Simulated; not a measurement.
`[OH][Ge]([Cl])([Cl])[Cl]` + `C[CH2][Al]([NH2])[F]` → `[F][Ge]([Cl])([Cl])[Cl]` + `C[CH2][Al]([NH2])[OH]`  (redistribution)

Computed with an electronic-structure code on PBE0-D4/def2-TZVP structures; ΔE is electronic, products minus reactants. CBS: MP2 limit from def2 TZ/QZ plus the TZ coupled-cluster correction, frozen cores. Functionals use def2-TZVPP. B3LYP here is the variant with VWN-RPA as its local correlation; programs differ in this. HSE06 is defined as in plane-wave codes. For Ge outer-core shells are correlated without core-valence functions, which leaves a few kJ/mol of doubt a bond. Scalar relativity is left out up to krypton. Each species was taken in one conformer, which may not be the lowest.

`[OH][Ge]([Cl])([Cl])[Cl]`:

Z-matrix (Å, degrees):
```
Ge
Cl 1 2.124
Cl 1 2.124 2 108.1
O 1 1.746 2 110.9 3 121.8
Cl 1 2.108 2 110.4 3 -120.8
H 4 0.962 1 112.9 2 -59.9
```

`C[CH2][Al]([NH2])[F]`:

Z-matrix (Å, degrees):
```
C
C 1 1.529
H 1 1.094 2 111.7
H 1 1.094 2 112.0 3 -120.1
H 1 1.094 2 111.7 3 119.8
Al 2 1.947 1 115.0 3 -59.9
H 2 1.097 1 110.3 3 177.6
H 2 1.097 1 110.3 3 62.6
F 6 1.656 2 120.4 1 179.9
N 6 1.762 2 123.1 1 -0.1
H 10 1.006 6 124.5 2 -0.0
H 10 1.007 6 125.1 2 -180.0
```

`[F][Ge]([Cl])([Cl])[Cl]`:

```xyz
5

F    -0.278    1.729    0.053
Ge   -0.007    0.041    0.001
Cl    1.752   -0.357    1.090
Cl   -1.675   -0.901    0.877
Cl    0.207   -0.511   -2.020
```

`C[CH2][Al]([NH2])[OH]`:

Cartesian coordinates in Å:
```
C 1.683 0.066 0.826
C 0.506 0.990 0.509
Al -0.983 0.150 -0.429
N -0.924 -1.565 -0.869
O -2.339 1.099 -0.820
H 2.488 0.588 1.351
H 2.118 -0.361 -0.083
H 1.380 -0.774 1.458
H 0.846 1.844 -0.088
H 0.117 1.437 1.432
H -1.637 -2.086 -1.351
H -0.143 -2.166 -0.659
H -3.113 0.779 -1.277
```

| level | ΔE (kcal/mol) | difference from CCSD(T)/CBS |
| --- | --- | --- |
| PBE-D4 | 8.3 | -0.9 |
| revPBE-D4 | 8.4 | -0.8 |
| B97M-V | 8.0 | -1.2 |
| B3LYP-D4 | 8.4 | -0.8 |
| r2SCANh-D4 | 8.3 | -0.9 |
| HSE06-D4 | 8.6 | -0.6 |
| BHLYP-D4 | 8.6 | -0.6 |
| BLYP | 8.0 | -1.2 |
| r2SCAN | 8.2 | -1.0 |
| PBE0 | 8.5 | -0.7 |
| BHLYP | 8.4 | -0.8 |
| MP2/def2-SVP | 9.7 | 0.5 |
| HF/def2-TZVPP | 8.5 | -0.7 |
| MP2/def2-TZVPP | 9.3 | 0.1 |
| CCSD(T)/def2-TZVPP | 8.9 | -0.3 |
| MP2/CBS(def2) | 9.6 | 0.4 |
| CCSD(T)/CBS | 9.2 | 0 |

Largest T1 diagnostic among the species: 0.011.

Leaving LDA and LC-ωPBE aside and taking each functional with its dispersion term where it has one, the values, not all of them listed here, spread over 1.0 kcal/mol, from B97M-V to PBE-QIDH.

CCSD(T)/CBS has its own doubt, a few kJ/mol and more with outer-core shells, so smaller differences from it don't rank the levels.

Wall-clock times of runs on species here (5 to 13 atoms): revPBE-D4/def2-TZVPP single point (4 runs), 1.6 to 2.1 s each; LC-wPBE/def2-TZVPP single point (2 runs), 2.4 to 2.7 s each; BHLYP-D4/def2-TZVPP single point (4 runs), 2.4 to 4.2 s each; r2SCANh-D4/def2-TZVPP single point (4 runs), 3.9 to 6.5 s each; PBE0-D4/def2-TZVP relaxation (4 runs), 17 to 25 s each; CCSD(T)/def2-TZVPP single point (4 runs), 99 s to 2.7 min each. They ran on 4 threads of Arm Neoverse V1 or Arm Neoverse V2. The hosts were shared, so the times are rough. The program was a development build.
